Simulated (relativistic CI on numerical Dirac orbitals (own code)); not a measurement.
# Energy levels of Rf66+

Computed by Dirac-Coulomb-Breit CI, KLI orbitals optimised for each configuration, a model potential for QED, unscaled Slater integrals (own radial code, finite nucleus).

Configurations in the expansion (outside the closed core [Ar] 3d10): 4s2 4p6 4d2, 4s2 4p6 4d 4f, 4s2 4p5 4d3, 4s2 4p5 4d2 4f, 4s 4p6 4d3, 4s 4p6 4d2 4f, 4s2 4p6 4f 5s, 4s2 4p6 4d 5s, 4s2 4p6 4d 5p, 4s2 4p6 4d 5d, 4s2 4p5 4d2 5s, 4s2 4p6 4d 5f, 4s2 4p6 4d 5g, 4s2 4p6 5s 5p, 4s 4p6 4d2 5s, 4s2 4p6 4d 6s, 4s2 4p6 4d 6d, 4s2 4p6 4d 6g, 4s2 4p6 4f2, 4s2 4p5 4f3, 4s 4p6 4f3, 4p6 4d4, 4p5 4d5, 4p5 4d4 4f, 4s2 4p6 4f 5p, 4s2 4p5 4f2 5p, 4s 4p6 4f2 5p, 4s2 4p6 5s2, 4s2 4p5 4f 5s2, 4s 4p6 4f 5s2, 4s2 4p6 5p2, 4s2 4p5 4f 5p2, 4s 4p6 4f 5p2, 4p6 4d3 5s, 4p5 4d4 5s, 4p5 4d3 4f 5s, 4s 4p6 4d 5s2, 4s 4p5 4d 4f 5s2, 4p6 4d 4f 5s2. Double excitations out of closed p, d and f shells are left out; levels of such configurations are missing from the list, as are those of other unlisted configurations, and high levels can miss mixing partners. These lack a partner that the ground configuration has and come out too high: 4s2 4p5 4d2 5s, 4s 4p6 4d2 5s.

The lowest level is 4s2 4p6 4d2 3F_2, with 70 % of that term; Hund's rules for 4s2 4p6 4d2 give 3F with J = 2, in agreement.

| No. | Configuration | Term | J | E (eV) | % | Next component (%) | Landé g | Lifetime (s) |
| --- | --- | --- | --- | --- | --- | --- | --- | --- |
| 1 | 4s2 4p6 4d2 | 3F | 2 | 0.000 | 70 | 26 1D | 0.775 |  |
| 2 | 4s2 4p6 4d2 | 3P | 0 | 15.227 | 64 | 35 1S |  | 8.53e-02 |
| 3 | 4s2 4p6 4d2 | 3F | 3 | 109.413 | 100 |  | 1.072 | 8.23e-08 |
| 4 | 4s2 4p6 4d2 | 3P | 2 | 115.873 | 50 | 26 1D | 1.162 | 1.79e-07 |
| 5 | 4s2 4p6 4d2 | 3P | 1 | 118.559 | 100 |  | 1.491 | 1.34e-07 |
| 6 | 4s2 4p6 4d2 | 1G | 4 | 118.588 | 76 | 24 3F | 1.048 | 6.23e-05 |
| 7 | 4s2 4p6 4d2 | 3F | 4 | 223.993 | 76 | 24 1G | 1.180 | 6.37e-08 |
| 8 | 4s2 4p6 4d2 | 1D | 2 | 229.489 | 47 | 46 3P | 1.196 | 6.18e-08 |
| 9 | 4s2 4p6 4d2 | 1S | 0 | 245.018 | 64 | 35 3P |  | 5.01e-08 |
| 10 | 4s2 4p5 4d3 | 3D° | 2 | 277.415 | 28 | 17 5F° | 1.079 | 3.47e-11 |
| 11 | 4s2 4p5 4d3 | 3P° | 1 | 282.413 | 24 | 23 5D° | 1.032 | 2.03e-11 |
| 12 | 4s2 4p5 4d3 | 3P° | 0 | 283.352 | 51 | 42 5D° |  | 1.16e-08 |
| 13 | 4s2 4p5 4d3 | 3F° | 3 | 285.288 | 26 | 18 3G° | 1.057 | 7.16e-11 |
| 14 | 4s2 4p5 4d3 | 5F° | 3 | 379.263 | 37 | 23 3D° | 1.260 | 5.24e-11 |
| 15 | 4s2 4p5 4d3 | 5S° | 2 | 383.655 | 24 | 23 3P° | 1.468 | 4.90e-11 |
| 16 | 4s2 4p5 4d3 | 5G° | 4 | 383.966 | 31 | 23 3F° | 1.179 | 9.50e-11 |
| 17 | 4s2 4p5 4d3 | 5D° | 2 | 388.025 | 38 | 31 3F° | 1.124 | 2.04e-11 |
| 18 | 4s2 4p5 4d3 | 5D° | 1 | 388.377 | 40 | 33 3D° | 1.012 | 3.44e-11 |
| 19 | 4s2 4p5 4d3 | 3G° | 5 | 390.024 | 34 | 33 3H° | 1.130 | 4.56e-11 |
| 20 | 4s2 4p5 4d3 | 5D° | 0 | 390.259 | 41 | 38 3P° |  | 3.43e-11 |
| 21 | 4s2 4p5 4d3 | 3H° | 6 | 390.614 | 42 | 26 3I° | 1.099 | 7.14e-03 |
| 22 | 4s2 4p5 4d3 | 3F° | 4 | 390.637 | 28 | 22 3H° | 1.067 | 5.11e-11 |
| 23 | 4s2 4p5 4d3 | 3G° | 3 | 390.715 | 43 | 20 3F° | 1.032 | 3.79e-11 |
| 24 | 4s2 4p5 4d3 | 3G° | 4 | 396.142 | 34 | 24 3F° | 1.087 | 9.27e-11 |
| 25 | 4s2 4p5 4d3 | 3D° | 2 | 397.186 | 33 | 24 5D° | 1.200 | 4.28e-11 |
| 26 | 4s2 4p5 4d3 | 3S° | 1 | 397.353 | 32 | 26 3P° | 1.606 | 1.97e-11 |
| 27 | 4s2 4p5 4d3 | 3G° | 3 | 398.844 | 27 | 23 3F° | 1.125 | 2.63e-11 |
| 28 | 4s2 4p5 4d3 | 1H° | 5 | 402.863 | 32 | 31 3G° | 1.062 | 1.05e-10 |
| 29 | 4s2 4p5 4d3 | 3G° | 3 | 406.124 | 41 | 23 4s2 4p6 4d 4f 3G° | 0.851 | 1.59e-12 |
| 30 | 4s2 4p5 4d3 | 3F° | 4 | 409.145 | 43 | 19 3G° | 1.190 | 1.41e-10 |

Energies count from the lowest computed level; ° marks odd parity; lifetimes are radiative, by E1, M1, E2, M2, E3 decay to levels of this space only.

The mean weight of the leading LS term, summed over parents, in these 30 levels is 46 %, and that of the leading jj configuration (from the same eigenvectors) 98 %, so jj coupling describes them better and the LS labels are nominal.

At this charge energies of transitions that change n are usually good to better than 1 %, and those within a shell (Δn = 0) to a few per cent.

LS names give the leading component of a level, which can be under half, so a name can repeat, a term be missing and a line seem to break the LS rules.

Cost: the run behind this took 17 s (wall time) on one thread of Intel Xeon Platinum 8259CL (Skylake/Cascade Lake). The host was shared with other jobs, which can slow a run.
